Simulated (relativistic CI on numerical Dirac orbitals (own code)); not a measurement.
**Radial parameters of Pa11+**

Calculated at this level of theory: Dirac-Coulomb-Breit CI, separate exchange-only KLI orbitals for each configuration, a model potential for QED, unscaled Slater integrals (own radial code, finite nucleus).

Slater integrals F^k, G^k are unscaled and averaged over j, outside the closed core [Xe] 4f14; ζ comes from projecting the Hamiltonian with its Breit term on Σ l·s of the shell.

- 5d10 6s 6p: G^1(6s,6p) = 87319, ζ(6p) = 69774 cm⁻¹; <r>(6s) = 1.358, <r^2>(6s) = 2.043, <r>(6p) = 1.533, <r^2>(6p) = 2.607 (bohr units).
- 5d10 6s 5f: G^3(6s,5f) = 48429, ζ(5f) = 1949.5 cm⁻¹; <r>(6s) = 1.361, <r^2>(6s) = 2.053, <r>(5f) = 1.155, <r^2>(5f) = 1.526 (bohr units).
- 5d10 6s 6d: G^2(6s,6d) = 40909, ζ(6d) = 6552.9 cm⁻¹; <r>(6s) = 1.355, <r^2>(6s) = 2.034, <r>(6d) = 1.831, <r^2>(6d) = 3.725 (bohr units).

In this model ζ of a weakly bound d, f or g electron outside closed shells comes out too small, for d by up to a factor of two or three and at times with the wrong sign; that of an outer p electron is too small as well.

Averages of the first 10 configurations, taken without configuration mixing, which lowers the lowest level and can move excited configurations by several eV; other configurations of the list can lie among them:

| Configuration | Parity | States | Average energy above the lowest level (eV) |
| --- | --- | --- | --- |
| 5d10 6s2 | even | 1 | 0.7 |
| 5d10 6s 6p | odd | 12 | 28.6 |
| 5d10 6s 5f | odd | 28 | 37.4 |
| 5d10 6s 6d | even | 20 | 65.3 |
| 5d10 6s 6f | odd | 28 | 99.9 |
| 5d9 6s2 5f | odd | 140 | 103.7 |
| 5d10 6p 6d | odd | 60 | 95.3 |
| 5d10 6s 6g | even | 36 | 129.4 |
| 5d10 5f 6d | odd | 140 | 102.2 |
| 5d10 6s 7s | even | 4 | 80.9 |

Time and hardware: the calculation behind this took 3.4 s of wall time on one thread of Arm Neoverse N1. The host was shared with other jobs, which can slow a run.
